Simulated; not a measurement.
The numbers below are computed, except where a source is named.
Rn III, 84 electrons, occupied as [Hg] 6p4 (the NIST ground configuration). Code: a radial shooting solver on a logarithmic mesh with Libxc functionals. Model: scalar-relativistic Kohn-Sham, r2SCAN, spin-unpolarised, spherical densities, finite nucleus; meta-GGA in the generalised Kohn-Sham scheme; Fermi nuclear charge, rms radius 5.6915 fm.

Normalised radial functions P(r) = r R(r), r in bohr:

r              4d       5s       7s
0.001299   0.0001   0.1350   0.0248
0.00179    0.0002   0.1644   0.0302
0.002464   0.0004   0.1959   0.0359
0.003367   0.0010   0.2253   0.0413
0.004637   0.0024   0.2482   0.0455
0.006385   0.0055   0.2536   0.0465
0.008793   0.0127   0.2271   0.0416
0.01211    0.0288   0.1525   0.0279
0.01668    0.0632   0.0191   0.0034
0.02297    0.1330  -0.1614  -0.0297
0.03163    0.2632  -0.3321  -0.0610
0.04355    0.4778  -0.3811  -0.0697
0.05998    0.7655  -0.1899  -0.0342
0.0826     1.0190   0.2213   0.0414
0.1128     0.9997   0.5383   0.0985
0.1554     0.4401   0.3324   0.0576
0.214     -0.6212  -0.3945  -0.0770
0.2947    -1.5794  -0.7870  -0.1375
0.4058    -1.7248  -0.1004   0.0102
0.5589    -1.1055   1.0255   0.1956
0.7697    -0.4190   1.3620   0.1184
1.06      -0.0868   0.8253  -0.1843
1.46      -0.0084   0.2571  -0.3269
2.01      -0.0003   0.0392  -0.0740
2.746     0.0000   0.0028   0.3549
3.782     0.0000   0.0001   0.5633
5.208     0.0000   0.0000   0.4483
7.172     0.0000   0.0000   0.1942
9.877      0.0000   0.0000   0.0411
13.6       0.0000   0.0000   0.0035

4d: eigenvalue -546.08 eV, 1 radial node at r = 0.179 bohr, <r> = 0.399 bohr, 90 % of the charge inside 0.591 bohr. 5s: eigenvalue -225.09 eV, 4 radial nodes at r = 0.0173, 0.0704, 0.182, 0.417 bohr, <r> = 0.771 bohr, 90 % of the charge inside 1.09 bohr. 7s (empty): eigenvalue -10.411 eV, 6 radial nodes at r = 0.0173, 0.0702, 0.180, 0.400, 0.880, 2.12 bohr, <r> = 4.27 bohr, 90 % of the charge inside 6.15 bohr.

Timing: the run behind this took 0.15 s of wall time on one thread (processor not recorded).
